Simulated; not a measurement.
Sb4+, configuration [Kr] 4d10 5s1 (the NIST ground configuration). Calculated with a radial shooting solver on a logarithmic mesh with Libxc functionals: scalar-relativistic Kohn-Sham, LDA (Slater exchange, Perdew-Wang correlation), spin-polarised, spherical densities, finite nucleus; open shells are filled with parallel spins first (spin-orbit coupling, left out, can overturn this in heavy ions); Fermi nuclear charge, rms radius 4.6802 fm.

Local quantities along the radius. ELF = 1/(1 + alpha^2) is the electron localisation function; alpha = (tau - tau_W)/tau_unif compares the Pauli kinetic energy density with that of the uniform gas (summed over spins). tau is taken from the large components.

```
   r/bohr * ELF (the largest magnitude, 0.999, reaches the edge; | marks zero)
 0.001136 |                                                      *
 0.001301 |                                                      *
 0.001502 |                                                      *
 0.001721 |                                                      *
 0.001988 |                                                      *
 0.002296 |                                                      *
  0.00263 |                                                      *
 0.003038 |                                                      *
  0.00348 |                                                      *
 0.004019 |                                                      *
 0.004605 |                                                      *
 0.005318 |                                                      *
 0.006142 |                                                      *
 0.007037 |                                                      *
 0.008126 |                                                      *
  0.00931 |                                                      *
  0.01075 |                                                      *
  0.01242 |                                                     *
  0.01423 |                                                     *
  0.01643 |                                                    *
  0.01882 |                                                   *
  0.02174 |                                               *
  0.02511 |                                         *
  0.02876 |                                 *
  0.03322 |                       *
  0.03806 |                  *
  0.04395 |                 *
  0.05036 |                   *
  0.05816 |                          *
  0.06716 |                                  *
  0.07695 |                                       *
  0.08887 |                                         *
   0.1018 |                                       *
   0.1176 |                                 *
   0.1358 |                       *
   0.1556 |                 *
   0.1797 |                  *
   0.2058 |                         *
   0.2377 |                                   *
   0.2724 |                                        *
   0.3145 |                                         *
   0.3633 |                                   *
   0.4162 |                      *
   0.4806 |          *
   0.5507 |           *
    0.636 |                         *
   0.7345 |                                      *
   0.8415 |                                         *
   0.9718 |                                        *
    1.113 |                                   *
    1.286 |                           *
    1.485 |                  *
    1.701 |             *
    1.965 |           *
    2.251 |             *
      2.6 |                *
    2.978 |                  *
     3.44 |                 *
    3.972 |             *
    4.551 |        *
    5.256 |  *
```

On this mesh the ELF has minima near r = 0.044, 0.16, 0.48, 2.0 bohr, which separate the shells, and maxima near 0.089 (0.75), 0.31 (0.76), 0.84 (0.77), 3.0 (0.34).

Cost: the run behind this took 0.23 s of wall time on one thread (processor not recorded).
